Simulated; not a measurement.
Caution: the restricted solution is unstable towards spin-unrestricted or complex orbitals, so a lower solution exists and this singlet may not be the ground state.  By single points with PBE-D3(BJ)/def2-SVP this is an excited spin state. Its broken-symmetry solution at this geometry lies 1.08 eV above the relaxed state of multiplicity 3. The geometry has D2d symmetry (within 0.05 Å) and had no frequency check at the DFT level, so a distortion to lower symmetry isn't ruled out.

Species: Cr(CH3)4, multiplicity 1 (charge 0, multiplicity 1).

The numbers are results of PBE-D3(BJ)/def2-SVP, not measurements. No frequencies were computed at this level.

Input:
```yaml
crystal:
  periodic: [false, false, false]
  atoms:
    - { symbol: Cr, position_ang: [-0.00053, -0.000276, 0.001029] }
    - { symbol: C, position_ang: [0.517729, 1.757618, -0.898466] }
    - { symbol: C, position_ang: [1.580534, -0.697019, 1.088444] }
    - { symbol: C, position_ang: [-0.501978, -1.373061, -1.424426] }
    - { symbol: C, position_ang: [-1.596635, 0.312301, 1.235003] }
    - { symbol: H, position_ang: [1.378517, 1.632368, -1.563625] }
    - { symbol: H, position_ang: [0.785169, 2.523712, -0.163173] }
    - { symbol: H, position_ang: [-0.30248, 2.160062, -1.502065] }
    - { symbol: H, position_ang: [1.888826, 0.018688, 1.857757] }
    - { symbol: H, position_ang: [2.453069, -0.887185, 0.454636] }
    - { symbol: H, position_ang: [1.33917, -1.635983, 1.597569] }
    - { symbol: H, position_ang: [-0.776598, -2.335288, -0.979662] }
    - { symbol: H, position_ang: [0.327368, -1.560104, -2.114539] }
    - { symbol: H, position_ang: [-1.354247, -1.038865, -2.025267] }
    - { symbol: H, position_ang: [-1.912389, -0.612032, 1.729987] }
    - { symbol: H, position_ang: [-2.461979, 0.697306, 0.685346] }
    - { symbol: H, position_ang: [-1.363646, 1.037657, 2.021553] }
basis:
  gaussian: { orbitals: def2-svp }
hamiltonian:
  xc: pbe
  dispersion: d3bj
relax:
  max_steps: 150
  f_tol: 0.02
scf:
  lower_state_search: light
```

Output:

```
Functional definition: PBE
1725 factors; their error is unknown
mean field evaluation 1: about -32719.4452 eV, gradient 9.8e1 eV
mean field evaluation 2: about -32510.7799 eV, gradient 3.0e2 eV
mean field evaluation 4: about -32630.4006 eV, gradient 2.5e2 eV
mean field evaluation 8: about -32742.1948 eV, gradient 1.4e1 eV
mean field evaluation 16: about -32742.6119 eV, gradient 3.6e-4 eV
mean field evaluation 32: about -32742.6108 eV, gradient 4.9e-3 eV
mean field evaluation 64: about -32742.6122 eV, gradient 2.2e0 eV
mean field -32742.61191727 eV, -1203.2687942203 hartree, gradient 1.8e-5 eV, S^2 0.000000; 6 other end points of the search recorded, 0 dependent functions left out
reference -32742.61196919 eV, -1203.2687961281 hartree; 30, 30 occupied and 117, 117 virtual orbitals, 1725 factors
relax step   1: F+E_penalty+E_count = -32742.98365974 eV  Δ(F+E_penalty+E_count) = +0.000e0 eV  max|allowed force component| = 9.648e-1 eV/Å  Δτ_max = 0.0000 Å  (295 SCF iters, accepted)
these checks for a lower state are left out or cut short: starts, cluster_reference, orbital_swaps, neighbouring_geometries, increment
1725 factors; their error is unknown
mean field -32743.10120138 eV, -1203.2867750796 hartree, gradient 1.3e-5 eV, S^2 0.000000; 1 other end points of the search recorded, 0 dependent functions left out
reference -32743.10125324 eV, -1203.2867769856 hartree; 30, 30 occupied and 117, 117 virtual orbitals, 1725 factors
relax step   2: F+E_penalty+E_count = -32743.48996333 eV  Δ(F+E_penalty+E_count) = -5.063e-1 eV  max|allowed force component| = 3.469e-1 eV/Å  Δτ_max = 0.1689 Å  (70 SCF iters, accepted)
these checks for a lower state are left out or cut short: starts, cluster_reference, orbital_swaps, neighbouring_geometries, increment
1725 factors; their error is unknown
mean field -32743.19039349 eV, -1203.2900528291 hartree, gradient 1.6e-5 eV, S^2 0.000000; 0 other end points of the search recorded, 0 dependent functions left out
reference -32743.19044590 eV, -1203.2900547550 hartree; 30, 30 occupied and 117, 117 virtual orbitals, 1725 factors
relax step   3: F+E_penalty+E_count = -32743.58836833 eV  Δ(F+E_penalty+E_count) = -9.840e-2 eV  max|allowed force component| = 1.301e-1 eV/Å  Δτ_max = 0.1540 Å  (39 SCF iters, accepted)
these checks for a lower state are left out or cut short: starts, cluster_reference, orbital_swaps, neighbouring_geometries, increment
1725 factors; their error is unknown
mean field evaluation 96: about -32743.2124 eV, gradient 2.2e-1 eV
mean field -32743.21259593 eV, -1203.2908687538 hartree, gradient 1.1e-5 eV, S^2 0.000000; 0 other end points of the search recorded, 0 dependent functions left out
reference -32743.21264717 eV, -1203.2908706368 hartree; 30, 30 occupied and 117, 117 virtual orbitals, 1725 factors
relax step   4: F+E_penalty+E_count = -32743.61197429 eV  Δ(F+E_penalty+E_count) = -2.361e-2 eV  max|allowed force component| = 9.478e-2 eV/Å  Δτ_max = 0.0861 Å  (34 SCF iters, accepted)
these checks for a lower state are left out or cut short: starts, cluster_reference, orbital_swaps, neighbouring_geometries, increment
1725 factors; their error is unknown
mean field -32743.21936708 eV, -1203.2911175890 hartree, gradient 1.8e-5 eV, S^2 0.000000; 0 other end points of the search recorded, 0 dependent functions left out
reference -32743.21941755 eV, -1203.2911194437 hartree; 30, 30 occupied and 117, 117 virtual orbitals, 1725 factors
relax step   5: F+E_penalty+E_count = -32743.62070923 eV  Δ(F+E_penalty+E_count) = -8.735e-3 eV  max|allowed force component| = 6.455e-2 eV/Å  Δτ_max = 0.0776 Å  (32 SCF iters, accepted)
these checks for a lower state are left out or cut short: starts, cluster_reference, orbital_swaps, neighbouring_geometries, increment
1725 factors; their error is unknown
mean field -32743.22012381 eV, -1203.2911453982 hartree, gradient 1.7e-5 eV, S^2 0.000000; 0 other end points of the search recorded, 0 dependent functions left out
reference -32743.22017383 eV, -1203.2911472366 hartree; 30, 30 occupied and 117, 117 virtual orbitals, 1725 factors
relax step   6: F+E_penalty+E_count = -32743.62135659 eV  Δ(F+E_penalty+E_count) = -6.474e-4 eV  max|allowed force component| = 2.106e-2 eV/Å  Δτ_max = 0.0214 Å  (33 SCF iters, accepted)
these checks for a lower state are left out or cut short: starts, cluster_reference, orbital_swaps, neighbouring_geometries, increment
1725 factors; their error is unknown
mean field -32743.22031205 eV, -1203.2911523158 hartree, gradient 2.4e-5 eV, S^2 0.000000; 0 other end points of the search recorded, 0 dependent functions left out
reference -32743.22036210 eV, -1203.2911541552 hartree; 30, 30 occupied and 117, 117 virtual orbitals, 1725 factors
relax step   7: F+E_penalty+E_count = -32743.62158700 eV  Δ(F+E_penalty+E_count) = -2.304e-4 eV  max|allowed force component| = 5.979e-3 eV/Å  Δτ_max = 0.0059 Å  (27 SCF iters, accepted)
1725 factors; their error is unknown
mean field evaluation 128: about -32743.1385 eV, gradient 8.4e0 eV
mean field -32743.22031205 eV, -1203.2911523158 hartree, gradient 3.5e-5 eV, S^2 0.000000; 2 other end points of the search recorded, 0 dependent functions left out
reference -32743.22036210 eV, -1203.2911541552 hartree; 30, 30 occupied and 117, 117 virtual orbitals, 1725 factors
Total energy: -32743.62163706 eV, -1203.3059007379 hartree
Atom 0 at    -0.000036    -0.000026     0.000008 Å, force    -0.000052     0.000029    -0.000063 eV/Å
Atom 1 at     0.580268     1.658290    -0.812739 Å, force    -0.001753     0.002600     0.005979 eV/Å
Atom 2 at     1.548705    -0.581472     1.005326 Å, force     0.001903    -0.002430    -0.005897 eV/Å
Atom 3 at    -0.566042    -1.306469    -1.311591 Å, force     0.001614    -0.004390     0.004885 eV/Å
Atom 4 at    -1.562890     0.229660     1.119028 Å, force    -0.001840     0.004165    -0.004912 eV/Å
Atom 5 at     1.355330     1.599851    -1.606052 Å, force     0.002538    -0.004148     0.002640 eV/Å
Atom 6 at     0.755632     2.525288    -0.141075 Å, force    -0.000011    -0.000091    -0.001528 eV/Å
Atom 7 at    -0.434161     1.754449    -1.289289 Å, force    -0.005808     0.001037    -0.000328 eV/Å
Atom 8 at     1.839670     0.016191     1.895056 Å, force    -0.001466     0.004681    -0.002566 eV/Å
Atom 9 at     2.440813    -0.908535     0.430226 Å, force    -0.000299    -0.000076     0.001477 eV/Å
Atom 10 at     0.966816    -1.485061     1.337500 Å, force    -0.002628    -0.005347    -0.000423 eV/Å
Atom 11 at    -0.748284    -2.343341    -0.957670 Å, force     0.000042     0.000577    -0.001415 eV/Å
Atom 12 at     0.454652    -1.246087    -1.780553 Å, force     0.005845    -0.000882    -0.000574 eV/Å
Atom 13 at    -1.330898    -0.993682    -2.053645 Å, force    -0.002552     0.003095     0.003816 eV/Å
Atom 14 at    -1.864098    -0.622361     1.764642 Å, force     0.001497    -0.003638    -0.003888 eV/Å
Atom 15 at    -2.448172     0.726559     0.668540 Å, force     0.000319    -0.000398     0.001435 eV/Å
Atom 16 at    -0.987405     0.976644     1.732389 Å, force     0.002652     0.005217     0.001363 eV/Å
Dipole moment:     0.000057     0.000027     0.000004 e Å
```

Cost: roughly 70 core-seconds.
